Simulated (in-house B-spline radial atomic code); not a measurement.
# How G0W0 and RPA depend on the start: Fr II (Fr+)

Configuration [Xe] 4f14 5d10 6s2 6p6. Computed with an all-electron radial atomic-structure program (B-spline basis): all electrons, scalar-relativistic (spin-free one-electron X2C), finite nucleus, each spin shell either full or empty, empty states to l = 9 with an (l + 1/2)⁻⁴ tail; G0W0 by contour deformation at full frequency.

Without the two-electron picture change, the correlation of inner shells comes somewhat too large for so heavy an element.

Spin-orbit coupling, left out, splits p levels strongly here.

```csv
start,mean-field 6p (eV),G0W0 (eV),QP weight,RPA correlation (Eh)
Hartree-Fock,-21.897,-22.668,0.955,-7.2578
LDA VWN5,-17.659,-22.229,0.902,-7.7419
PBE,-17.462,-22.225,0.900,-7.7358
PBE0,-18.840,-22.352,0.924,-7.605
r2SCAN,-17.861,?,?,?
HSE06,-18.398,?,?,?
B3LYP (VWN-RPA),-18.536,-22.373,0.918,-7.632
SCAN,-17.879,-22.287,0.915,-7.6552
TPSS,-17.571,-22.279,0.904,-7.7137
BHandHLYP,-20.011,-22.491,0.937,-7.4835
CAM-B3LYP,-20.176,-22.500,0.938,-7.5779
LC-wPBE,-21.604,-22.504,0.949,-7.5833
wB97X,-21.095,-22.547,0.947,-7.5534
PBEsol,-17.496,-22.213,0.901,-7.7383
BLYP,-17.268,-22.255,0.895,-7.7371
r2SCAN0,-19.103,-22.405,0.931,-7.5467
LDA exchange-only,-16.339,-22.271,0.884,-7.74
```

Question: What G0W0 level, weight and RPA correlation energy follow from the HSE06 start?

Answer: G0W0 level -22.351 eV, weight 0.917, RPA correlation -7.616 hartree.

Question: What G0W0 level, weight and RPA correlation energy follow from the r2SCAN start?

Answer: G0W0 level -22.326 eV, weight 0.915, RPA correlation -7.6486 hartree.

Question: How much of the dependence on the start does G0W0 remove?

Answer: The mean-field levels span 5.56 eV and the G0W0 levels 0.455 eV. Against 22.4 ± 1.9 eV (NIST, semi-empirical) the G0W0 removal energies are off by -0.19 to +0.27 eV, with spin-orbit coupling, Breit and QED terms left out.

Timing: 13 timed runs behind this took 8 to 18 s of wall time each (median 10 s), on one thread (processor not recorded).
